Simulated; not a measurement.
C17H28O, 46 atoms. Hardware: 2 threads of AMD EPYC 7R13 on a shared host and a share (18 GiB) of an NVIDIA H100 80GB HBM3.

Correlated methods freeze 18 core orbitals. Single mean-field runs in def2-TZVP are fitted with def2-universal-jkfit.

(1) How many basis functions does each of these runs have, and roughly what does it cost? PBE-D4/def2-TZVP, charge -1 doublet at the geometry of the charge 0 triplet, energy, from earlier orbitals; ωB97M-V/def2-TZVP, charge 0 singlet, energy, from earlier orbitals; B3LYP-D4/def2-TZVP, charge -1 doublet at the geometry of the charge 0 triplet, energy, from earlier orbitals; PBE0-D4/def2-TZVP, charge 1 doublet at the geometry of the charge 0 triplet, energy; PBE-D4/def2-TZVP, charge -1 quartet at the geometry of the charge 0 triplet, energy, from earlier orbitals; RPA@PBE/def2-SVP, charge 0 singlet, energy, from earlier orbitals; PBE0-D4/def2-SVP, charge 0 triplet, energy, from earlier orbitals; PBE with 5 % exact exchange/def2-SVP, charge 0 triplet, energy, from earlier orbitals; PBE with 15 % exact exchange/def2-SVP, charge 0 triplet, energy, from earlier orbitals; PBE with 10 % exact exchange/def2-SVP, charge 0 triplet, energy, from earlier orbitals; PBE-D4/def2-TZVP, charge 1 doublet at the geometry of the charge 0 triplet, energy, from earlier orbitals; PBE-D4/def2-TZVP, charge 1 quartet at the geometry of the charge 0 triplet, energy, from earlier orbitals.

Answers

(1) Other jobs shared the machine, so times can vary by a factor of up to 3. A dash marks memory too small to be measured apart from the calling script's.

```csv
run,functions,fitting or Cholesky vectors,wall time,peak host memory (GiB)
"PBE0-D4/def2-SVP, charge 0 triplet, energy, from earlier orbitals",392,4453,6 s,–
"ωB97M-V/def2-TZVP, charge 0 singlet, energy, from earlier orbitals",726,1856,6.5 s,1.3
"PBE-D4/def2-TZVP, charge 1 doublet at the geometry of the charge 0 triplet, energy, from earlier orbitals",726,1856,7 s,–
"PBE0-D4/def2-TZVP, charge 1 doublet at the geometry of the charge 0 triplet, energy",726,1856,7.5 s,1.4
"PBE with 15 % exact exchange/def2-SVP, charge 0 triplet, energy, from earlier orbitals",392,4453,8 s,–
"RPA@PBE/def2-SVP, charge 0 singlet, energy, from earlier orbitals",392,4084,8.5 s,2.3
"PBE-D4/def2-TZVP, charge -1 quartet at the geometry of the charge 0 triplet, energy, from earlier orbitals",726,1856,9.5 s,–
"PBE-D4/def2-TZVP, charge -1 doublet at the geometry of the charge 0 triplet, energy, from earlier orbitals",726,1856,10 s,–
"PBE-D4/def2-TZVP, charge 1 quartet at the geometry of the charge 0 triplet, energy, from earlier orbitals",726,1856,10 s,1.4
"B3LYP-D4/def2-TZVP, charge -1 doublet at the geometry of the charge 0 triplet, energy, from earlier orbitals",726,1856,11 s,–
"PBE with 10 % exact exchange/def2-SVP, charge 0 triplet, energy, from earlier orbitals",392,4453,15 s,–
"PBE with 5 % exact exchange/def2-SVP, charge 0 triplet, energy, from earlier orbitals",392,4453,19 s,–
```
